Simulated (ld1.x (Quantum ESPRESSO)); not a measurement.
**Transferability test, TM potential for Np**

* Element: neptunium (Np)
* Generator: ld1.x (Quantum ESPRESSO) 7.5
* Type: norm-conserving Troullier–Martins (Kleinman–Bylander form)
* Functional: PBE
* Relativity: scalar-relativistic
* Frozen core: [Xe] 4f14 5d10
* Valence charge: 15
* Reference configuration: 5f4 6s2 6p6 6d0 7s0 7p0 (charge +3)
* Partial waves: 6p (bound): rc 2.05 bohr; 6d (bound, empty): rc 3.45 bohr; 5f (bound): rc 1.35 bohr; 6s (bound): rc 1.40 bohr
* Local potential: the s channel
* Core correction: a·sin(br)/r model core, default radius (core density twice the valence density)

Energies are relative to the spin-unpolarised reference configuration 5f4 6s2 6p6 6d0 7s0 7p0; without spin polarisation the order of configurations can differ from experiment.

**Question.** Give the all-electron excitation energy and the error of the potential for: 5f4 6s2 6p6 6d1 7s2 7p0; 5f4 6s2 6p6 6d1 7s1 7p0; 5f4 6s2 6p6 6d1 7s0 7p0; 5f3 6s2 6p6 6d2 7s1 7p0; 5f3 6s2 6p6 6d1 7s2 7p0; 5f3 6s2 6p6 6d2 7s2 7p0; 5f4 6s2 6p5 6d1 7s2 7p0.

**Answer.**

```tsv
valence configuration	charge	ΔE all-electron (eV)	error AE − PS (meV)
5f4 6s2 6p6 6d1 7s2 7p0	0	-37.419	+152
5f4 6s2 6p6 6d1 7s1 7p0	+1	-30.602	+96
5f4 6s2 6p6 6d1 7s0 7p0	+2	-18.348	-3.5
5f3 6s2 6p6 6d2 7s1 7p0	+1	-26.888	+20
5f3 6s2 6p6 6d1 7s2 7p0	+1	-27.822	+228
5f3 6s2 6p6 6d2 7s2 7p0	0	-34.175	+112
5f4 6s2 6p5 6d1 7s2 7p0	+1	-8.998	+203
```

The run behind this took 4.8 s of wall time on one thread (processor not recorded).
